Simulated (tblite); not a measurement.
C₃H₁₇BSi₄.
Bonds: C1–B2, B2–C3, B2–Si4, Si4–Si5, Si5–C6, Si5–Si7, Si5–Si8. Hydrogens: H9, H10, H11 on C1; H12, H13, H14 on C3; H15, H16 on Si4; H17, H18, H19 on C6; H20, H21, H22 on Si7; H23, H24, H25 on Si8.

Computed with GFN2-xTB (tblite), gas phase: L-BFGS steps from a force-field or distance-geometry start until the largest atomic force falls under 0.01 eV/Å.

Geometry at step 20:
```
atom  x, y, z in Å
C1     -3.0862   -1.2716    0.7474
B2     -2.2498   -0.1659    0.0043
C3     -2.7902    1.3108   -0.0371
Si4    -0.6590   -0.6601   -1.0273
Si5     1.4782    0.0212   -0.2363
C6      2.7184   -0.0526   -1.7018
Si7     2.2546   -1.5280    1.3422
Si8     1.5540    2.1815    0.6828
H9     -2.4922   -2.1208    1.0790
H10    -3.7891   -1.6676    0.0089
H11    -3.6832   -0.9205    1.5884
H12    -3.2475    1.4676   -1.0173
H13    -2.0019    2.0589    0.0379
H14    -3.5495    1.5336    0.7115
H15    -0.8082   -0.2341   -2.4387
H16    -0.5678   -2.1280   -1.1978
H17     2.8917   -1.0748   -2.0241
H18     3.6821    0.3640   -1.4229
H19     2.3741    0.4934   -2.5735
H20     1.4468   -1.4442    2.5609
H21     3.6432   -1.3382    1.7623
H22     2.1805   -2.9196    0.8986
H23     2.1586    2.1550    2.0139
H24     0.2259    2.7738    0.8655
H25     2.3054    3.1906   -0.0603
```

**Question.** Give the atomic forces at this geometry.

**Answer.** 
```csv
atom,Fx (eV/Å),Fy (eV/Å),Fz (eV/Å)
C1,0.030,0.004,-0.025
B2,0.113,-0.018,-0.020
C3,-0.031,-0.011,-0.022
Si4,0.007,-0.036,-0.087
Si5,-0.160,-0.016,0.085
C6,0.040,0.000,-0.023
Si7,-0.010,0.056,-0.065
Si8,0.002,-0.101,-0.081
H9,-0.007,-0.025,0.032
H10,-0.023,-0.024,0.057
H11,0.010,0.005,-0.029
H12,-0.024,0.044,0.037
H13,-0.027,0.009,0.030
H14,0.017,0.052,-0.033
H15,0.070,0.066,0.021
H16,0.038,-0.028,0.012
H17,-0.034,-0.057,0.037
H18,0.048,0.013,0.024
H19,-0.090,0.081,0.006
H20,-0.026,0.002,0.042
H21,0.061,0.025,0.026
H22,-0.020,-0.057,-0.026
H23,0.018,-0.002,0.081
H24,-0.054,-0.010,0.009
H25,0.053,0.028,-0.086
```

The largest, 0.18 eV/Å, acts on Si5; the rms over all components is 0.048 eV/Å. The forces sum to zero within rounding, as they must for an isolated molecule in no field.

**Question.** Give the force on Si5 in Eh/bohr and in nN.

**Answer.** 0.182 eV/Å ÷ 51.422 = 0.00354 Eh/bohr, and 0.182 eV/Å × 1.602 = 0.29 nN.

**Question.** How far is this geometry from the end of the optimisation?

**Answer.** 0.087 eV above it, and 0.594 Å rms away after alignment. The bonds farthest from their final lengths, with half the difference of the two atoms' forces along the bond (positive lengthens):

```tsv
bond	now (Å)	final (Å)	force along bond (eV/Å)
Si5–Si8	2.349	2.337	-0.07
B2–Si4	1.959	1.949	-0.02
Si4–Si5	2.379	2.372	-0.04
Si5–Si7	2.344	2.338	-0.05
Si8–H25	1.461	1.467	+0.06
Si7–H22	1.462	1.467	+0.05
```

The angle farthest from its final value is B2–Si4–Si5, 118.8° against 108.3°.

Of the 2 listed bonds off by 0.010 Å or more, this force points towards the final length in 2.

The cost below is that of the whole relaxation. On one thread of an Arm Neoverse V1, on a shared host, this took 3.5 s.
